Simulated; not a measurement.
Species: the actinium ion Ac2+. Configuration: [Rn] 5f1 (not the ground configuration). Method: Dirac Kohn-Sham, PBE, spin-unpolarised, spherical densities, finite nucleus; open shells fill j = l - 1/2 first; Fermi nuclear charge, rms radius 5.6697 fm; computed with a radial shooting solver on a logarithmic mesh with Libxc functionals.

Spin-orbit splittings of the eigenvalues, e(l+1/2) - e(l-1/2), with zeta = 2 splitting/(2l+1) and mean radii in bohr:

shell	occ.	splitting (eV)	zeta (eV)	<r> j=l-1/2	<r> j=l+1/2
2p	6	3250	2166	0.04833	0.05815
3p	6	742.0	494.6	0.1455	0.1632
3d	10	153.1	61.24	0.1410	0.1463
4p	6	190.0	126.7	0.3365	0.3724
4d	10	35.24	14.10	0.3710	0.3819
4f	14	8.875	2.536	0.3761	0.3817
5p	6	42.55	28.37	0.7484	0.8288
5d	10	6.133	2.453	0.9476	0.9777
5f	1	0.4032	0.1152	1.976	2.050
6p	6	6.483	4.322	1.826	2.059

Run time: the calculation behind this needed 0.26 s (wall time) on one thread (processor not recorded).
